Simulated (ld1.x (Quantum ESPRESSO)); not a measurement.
# Pseudopotential generation for americium (Am): ultrasoft, LDA (PZ), scalar-relativistic.

ld1.x (Quantum ESPRESSO) 7.5 input, shortened:

```
&input
   title='Am', zed=95., rel=1, dft='PZ', iswitch=3,
   config='[Rn] 5f6.5 6d0.5 7s2 7p0'
 /
 &inputp
   pseudotype=3, tm=.true., lloc=-1, rcloc=3.05,
   nlcc=.false.,
   which_augfun='PSQ', rmatch_augfun=1.00
 /
8
6S  1  0   2.00   0.00  2.00  2.25  0.0
7S  2  0   2.00   0.00  2.00  2.25  0.0
6P  2  1   6.00   0.00  2.65  3.45  0.0
7P  3  1   0.00   0.00  2.65  3.45  0.0
6D  3  2   0.50   0.00  3.90  4.80  0.0
6D  3  2   0.00   1.45  3.90  4.80  0.0
5F  4  3   6.50   0.00  1.15  1.45  0.0
5F  4  3   0.00   2.30  1.15  1.45  0.0
 &test
   configts(1)='5f6.5 6s2 6p6 6d0.5 7s2 7p0'
 /
```

Poles of the logarithmic derivatives, all-electron (AE) and pseudo (PS). s: poles at -0.1, 1.8, 4.9 (AE) and -0.1, 1.8, 4.6 (PS) Ry. p: poles at 0.4, 2.7 (AE) and 0.3, 1.5 (PS) Ry. d: poles at -0.0, 1.4, 4.0 (AE) and -0.0, 1.4, 4.0 (PS) Ry. f: poles at -0.3, 1.1, 3.1 (AE) and -0.3, 1.1, 3.1 (PS) Ry. Test radius 5.22 bohr.

* Configuration tests: test run stopped at test 1 of 9 (negative rho)
* Lowest eigenvalue of the overlap operator: -0.48 (p channel); it is negative, so in a basis up to 400 Ry S is not positive definite and the file is unfit for use
* Density cutoff estimated by the generator: 567 Ry

The ghost test of this file was not conclusive. Its overlap operator is not positive definite in a basis up to 400 Ry (lowest eigenvalue p -0.48), so the file is unfit for use: the generalised eigenproblem breaks down once the basis is large enough, and its test numbers describe a broken file.

Timing: the calculation behind this took 1.8 s on one thread (processor not recorded).
